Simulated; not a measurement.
Values are calculated unless marked as measured or tabulated.
Species: neutral lawrencium. Configuration: [Rn] 5f14 7s2 7p1 (the NIST ground configuration).

Level of theory: scalar-relativistic Kohn-Sham, PBEsol, spin-polarised, spherical densities, point nucleus; open shells are filled with parallel spins first (spin-orbit coupling, left out, can overturn this in heavy ions); hard spherical wall at 2 bohr (a radial shooting solver on a logarithmic mesh with Libxc functionals).

Energy parts (hartree):
| part | energy |
|---|---|
| total | -37513.1130 |
| kinetic | 47135.4726 |
| electron-nucleus | -98067.5174 |
| Hartree | 13998.7617 |
| exchange-correlation | -579.8299 |

Orbitals (lengths in bohr, moments of r in powers of bohr; r(max) is where P^2 peaks):
orbital  occ.  eigenvalue (hartree)      <r>    r(max)
1s up       1             -5667.252  0.01138  0.006454
1s down     1             -5667.247  0.01138  0.006454
2s up       1             -1106.351  0.04777   0.04003
2s down     1             -1106.348  0.04777   0.04003
2p up       3             -872.3616  0.04634   0.03567
2p down     3             -872.3572  0.04634   0.03567
3s up       1             -286.7084   0.1239    0.1145
3s down     1             -286.7049   0.1239    0.1145
3p up       3             -223.4775   0.1312    0.1206
3p down     3             -223.4739   0.1312    0.1206
3d up       5             -178.7304   0.1202   0.09923
3d down     5             -178.7269   0.1202   0.09923
4s up       1             -75.49831   0.2655    0.2539
4s down     1             -75.49330   0.2655    0.2539
4p up       3             -55.00702   0.2920    0.2779
4p down     3             -55.00176   0.2920    0.2779
4d up       5             -37.96592   0.3017    0.2804
4d down     5             -37.96032   0.3017    0.2804
4f up       7             -21.05098   0.2904    0.2387
4f down     7             -21.04553   0.2904    0.2387
5s up       1             -15.61590   0.5366    0.5142
5s down     1             -15.60626   0.5366    0.5143
5p up       3              -9.05171   0.6161    0.5810
5p down     3              -9.04264   0.6161    0.5811
5d up       5              -3.22871   0.7171    0.6489
5d down     5              -3.21834   0.7168    0.6488
5f up       7               2.01548   0.9267    0.7902
5f down     7               2.02930   0.9259    0.7890
6s up       1              -0.36081    1.109     1.087
6s down     1              -0.34368    1.109     1.088
6p up       3               1.45553    1.211     1.257
6p down     3               1.47365    1.210     1.257
6d up       0               3.59026    1.260     1.393
6d down     0               3.61089    1.259     1.390
6f up       0               6.46830    1.189     1.507
6f down     0               6.49260    1.188     1.505
7s up       1               6.22808    1.240     1.578
7s down     1               6.26384    1.239     1.577
7p up       1               8.56309    1.214     1.627
7p down     0               8.60201    1.214     1.626

The highest occupied level is 7p up at 233.01 eV. The configuration is held as typed, so some empty levels lie below it. The pressure on the wall is 35800 GPa. Summed over all electrons, <r^2> = 43.58 bohr^2, which gives a Langevin (diamagnetic) susceptibility term of -34.5 x 10^-6 cm^3/mol. Spin moment in Bohr magnetons: 1.

The calculation behind this took 0.45 s of wall time on one thread (processor not recorded).
